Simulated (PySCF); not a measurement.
**Rn: excitation energy**

Rn [Rn] (1S) → Rn [Xe] 4f14 5d10 6s1 6p6 6d1 (3D), as a difference of total energies. All numbers are calculated (PySCF 2.14, scalar relativity by spin-free X2C-1e, in aug-cc-pwCVTZ-DK3 (11s10p8d5f1g, 125 functions)). The calculations carry no spin-orbit coupling.

```json
{"method": "UHF", "excitation energy (eV)": "27.103"}
{"method": "M06-2X", "excitation energy (eV)": "26.614"}
{"method": "BP86", "excitation energy (eV)": "24.586"}
```

The upper state lies above the first ionisation limit, where it may autoionise and the basis confines it.

The promoted electron is Rydberg-like, and one or two diffuse shells describe it only roughly, which tends to raise the upper state.

In the upper state the promoted electron has a positive orbital energy at BP86, so the basis confines it.
